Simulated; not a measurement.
Reactions of CH$_{5}$Cl$_{2}$FSSi$_{2}$ (`C[SiH](Cl)S[SiH](F)Cl`).

Isolated molecules relaxed with PBE0-D4/def2-TZVP; ΔE leaves out vibrations. CCSD(T)/CBS adds triple-zeta CCSD(T) − MP2 to the extrapolated MP2 energy (def2 sets, frozen cores). This one scheme is used for every species. Functionals use def2-TZVPP. For Ge outer-core shells are correlated without core-valence functions, which leaves a few kJ/mol of doubt a bond. Scalar relativity is left out up to krypton. One conformer a species, not always the lowest.

| reaction | CCSD/CBS(def2) (kcal/mol) | ωB97X-V (kcal/mol) | B2PLYP (kcal/mol) | PBE0-D4 (kcal/mol) | CCSD(T)/CBS(def2) (kcal/mol) |
| --- | --- | --- | --- | --- | --- |
| `C[Si@@H](Cl)S[Si@@H](F)Cl` + `BC` → `BC[SiH](F)Cl` + `C[SiH](S)Cl` | 10.6 | 11.0 | 10.4 | 11.7 | 11.0 |
| `C[Si@@H](Cl)S[Si@@H](F)Cl` + `C=COCO` → `C=COCOC` + `F[SiH](Cl)S[SiH2]Cl` | 23.2 | 22.0 | 22.1 | 23.8 | 23.5 |
| `C[Si@@H](Cl)S[Si@@H](F)Cl` + `N=C=O` → `O=C=N[SiH](F)Cl` + `C[SiH](S)Cl` | -8.8 | -7.6 | -9.6 | -5.8 | -7.5 |
| `C[Si@@H](Cl)S[Si@@H](F)Cl` + `C[NH][GeH]([OH])[Cl]` → `C[NH][GeH]([Cl])[O]C` + `F[SiH](Cl)S[SiH2]Cl` | 27.5 | 26.2 | 26.5 | 27.6 | 27.8 |
| `C[Si@@H](Cl)S[Si@@H](F)Cl` + `[NH2][GeH3]` → `F[SiH](Cl)[NH][GeH3]` + `C[SiH](S)Cl` | -5.3 | -4.3 | -5.5 | -2.4 | -4.4 |
| `C[Si@@H](Cl)S[Si@@H](F)Cl` + H₂ → `F[SiH2]Cl` + `C[SiH](S)Cl` | 10.9 | 11.9 | 9.8 | 13.5 | 12.7 |
| `C[Si@@H](Cl)S[Si@@H](F)Cl` + `S[SiH2]Cl` → `F[SiH](Cl)S[SiH2]Cl` + `C[SiH](S)Cl` | 1.4 | 1.5 | 1.3 | 1.5 | 1.5 |

Largest T1 diagnostic: 0.018, for `N=C=O`.

Wall times of runs on species here (2 to 14 atoms): PBE0-D4/def2-TZVPP single point (16 runs), 0.05 to 13 s each on 2 to 4 threads, plus one NVIDIA H100 GPU for 4 of the runs; PBE0-D4/def2-TZVP vibrational analysis (9 runs), 0.15 s to 2.1 min each on 2 to 4 threads. They ran on various AMD EPYC and Arm Neoverse processors (where recorded). Some hosts and some GPUs were shared, so the times are rough. The program was a development build.
